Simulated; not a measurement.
Values are calculated unless marked as measured or tabulated.
All-electron atom: the uranium ion U3+ in [Rn] 5f3.

Level of theory: scalar-relativistic Kohn-Sham, LDA (Slater exchange, Perdew-Wang correlation), spin-unpolarised, spherical densities, finite nucleus; Fermi nuclear charge, rms radius 5.8571 fm (a radial shooting solver on a logarithmic mesh with Libxc functionals).

Energy parts (hartree):
total: -27946.1267
kinetic: 32808.6208
electron-nucleus: -70631.7422
Hartree: 10334.2179
exchange-correlation: -457.2231

Orbitals (lengths in bohr, moments of r in powers of bohr):
| orbital | occ. | eigenvalue (hartree) | <1/r> |
|---|---|---|---|
| 1s | 2 | -4257.668 | 122.4 |
| 2s | 2 | -796.9265 | 28.87 |
| 2p | 6 | -663.0467 | 24.15 |
| 3s | 2 | -201.8416 | 10.65 |
| 3p | 6 | -164.6542 | 9.316 |
| 3d | 10 | -132.2067 | 8.646 |
| 4s | 2 | -52.02310 | 4.648 |
| 4p | 6 | -39.86465 | 4.091 |
| 4d | 10 | -27.58039 | 3.696 |
| 4f | 14 | -14.54968 | 3.353 |
| 5s | 2 | -12.22321 | 2.099 |
| 5p | 6 | -8.45022 | 1.811 |
| 5d | 10 | -4.47519 | 1.499 |
| 6s | 2 | -2.59812 | 0.8995 |
| 6p | 6 | -1.68106 | 0.7236 |
| 5f | 3 | -0.95441 | 0.9388 |

The highest occupied level is 5f at -25.971 eV. Summed over all electrons, <r^2> = 52.05 bohr^2, which gives a Langevin (diamagnetic) susceptibility term of -41.2 x 10^-6 cm^3/mol.

Timing: the run behind this needed 0.13 s (wall time) on one thread (processor not recorded).
